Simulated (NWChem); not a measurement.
System: CH$_{3}$NO$_{2}$Si; SMILES O[Si@H]1N=CO1

```xyz
8

O     -0.0162    -1.8576    -0.4091
Si     0.0496    -0.4507     0.4229
N      1.1391     0.8537    -0.0790
C      0.0436     1.4971    -0.2661
O     -1.1003     0.7873    -0.0530
H      0.1305    -1.8362    -1.3603
H     -0.0498    -0.8014     1.8507
H     -0.0777     2.5507    -0.5651
```
Atoms are numbered in this order, from 1.

Results from NWChem. Pople sets run with spherical d functions. Structure relaxed at the PBE0/def2-SVP level. Ions are spin-unrestricted doublets at the neutral geometry; other ion states weren't tried.

Q: Estimate the computed values for PBE/6-31+G*. Quantities: vertical ionisation energy, ΔSCF (eV); −ε(HOMO) (eV).

A: The vertical ionisation energy, ΔSCF (eV) comes out as 10.12. The −ε(HOMO) (eV) is 6.53.
